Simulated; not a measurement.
Es30+, 69 electrons, occupied as [Xe] 4f14 5d1. All-electron calculation, scalar-relativistic Kohn-Sham, SCAN, spin-polarised, spherical densities, finite nucleus; open shells are filled with parallel spins first (spin-orbit coupling, left out, can overturn this in heavy ions); meta-GGA in the generalised Kohn-Sham scheme; Fermi nuclear charge, rms radius 5.85 fm (estimated from 0.836 A^(1/3) + 0.57 fm). Program: a radial shooting solver on a logarithmic mesh with Libxc functionals.

Normalised radial functions P(r) = r R(r), r in bohr:

```
   r/bohr * 4f down, o 5p up (the largest magnitude, 1.92, reaches the edge; | marks zero, & curves that meet)
0.0009808                             &
 0.001463                             &
 0.002165                             &
 0.003205                             *o
 0.004781                             *o
 0.007075                             * o
  0.01047                             *   o
  0.01562                             *    o
  0.02312                             *      o
  0.03421                             |*    o
  0.05104                             |o*
  0.07554                      o      |    *
   0.1118                    o        |           *
   0.1668                             |  o                  *
   0.2468                             |             o            *
   0.3653                           o |                     *
   0.5449       o                     |         *
   0.8064              o              | *
    1.193                           o *
     1.78                             &
```

4f down: eigenvalue -1373.9 eV, 0 radial nodes, <r> = 0.303 bohr, 90 % of the charge inside 0.462 bohr. 5p up: eigenvalue -1035.0 eV, 3 radial nodes at r = 0.0540, 0.154, 0.357 bohr, <r> = 0.601 bohr, 90 % of the charge inside 0.841 bohr.

Cost: the calculation behind this needed 0.34 s on one thread (processor not recorded).
